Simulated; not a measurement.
Results at the PBE0-D4/def2-TZVP geometry: HOMO energy (ωB97M-V/def2-TZVPP) -10.48 eV; ideal-gas entropy at 298 K and 1 bar (rigid rotor, harmonic PBE0-D4/def2-TZVP) 354 J/(mol·K); HOMO–LUMO gap (ωB97M-V/def2-TZVPP) 12.29 eV.

Each molecule was computed in one conformer, which needn't be the lowest.

Problem. Which molecule gave them?
A. `F[Si](F)(S)S`
B. `[SiH3]O[SiH2]O[SiH3]`
C. `N[SiH](Cl)Cl`
D. `C=C[Si](F)(F)Cl`

Solution. A. The others give `[SiH3]O[SiH2]O[SiH3]`: -10.92, 424, 12.50; `C=C[Si](F)(F)Cl`: -11.02, 357, 11.98; `N[SiH](Cl)Cl`: -10.56, 329, 12.60.

Wall-clock times of runs on species here: PBE0-D4/def2-TZVP vibrational analysis (4 runs), 65 s to 4.2 min each. They ran on 2 to 4 threads of various AMD EPYC and Arm Neoverse processors (where recorded). Some shared hosts; development build.
